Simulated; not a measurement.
The numbers below are computed, except where a source is named.
Species: Bk2+. Configuration: [Rn] 5f9. Code: a radial shooting solver on a logarithmic mesh with Libxc functionals. Model: scalar-relativistic Kohn-Sham, PBE, spin-unpolarised, spherical densities, finite nucleus; Fermi nuclear charge, rms radius 5.82 fm (estimated from 0.836 A^(1/3) + 0.57 fm).

Radial electron density D(r) = 4 pi r^2 rho(r):

```
   r/bohr * D(r) (the largest magnitude, 192, reaches the edge; | marks zero)
0.0005156 |   *
0.0005955 |   *
0.0006933 |    *
0.0008007 |     *
0.0009247 |       *
 0.001076 |        *
 0.001243 |          *
 0.001436 |            *
 0.001671 |              *
  0.00193 |                 *
 0.002229 |                   *
 0.002595 |                       *
 0.002997 |                          *
 0.003489 |                             *
  0.00403 |                                *
 0.004654 |                                   *
 0.005418 |                                     *
 0.006257 |                                       *
 0.007226 |                                        *
 0.008412 |                                        *
 0.009715 |                                       *
  0.01122 |                                     *
  0.01306 |                                    *
  0.01508 |                                   *
  0.01742 |                                   *
  0.02028 |                                     *
  0.02342 |                                         *
  0.02705 |                                              *
  0.03149 |                                                   *
  0.03637 |                                                      *
    0.042 |                                                      *
  0.04889 |                                                   *
  0.05647 |                                              *
  0.06574 |                                           *
  0.07592 |                                            *
  0.08768 |                                                *
   0.1021 |                                                    *
   0.1179 |                                                    *
   0.1361 |                                               *
   0.1585 |                                      *
    0.183 |                                 *
   0.2114 |                                  *
   0.2461 |                                      *
   0.2842 |                                      *
   0.3282 |                                 *
   0.3821 |                       *
   0.4413 |                *
   0.5096 |             *
   0.5933 |            *
   0.6852 |            *
   0.7913 |          *
   0.9212 |       *
    1.064 |     *
    1.239 |    *
     1.43 |   *
    1.652 |  *
    1.923 | *
    2.221 |*
    2.565 *
    2.986 *
    3.448 *
    3.983 *
    4.636 *
    5.354 *
```

D(r) has 4 maxima, at r = 0.00770, 0.0391, 0.111, 0.269 bohr, and minima at 0.0158, 0.0690, 0.192 bohr, inside which lie 1.82, 10.74, 30.11 electrons.

The run behind this needed 0.1 s (wall time) on one thread (processor not recorded).
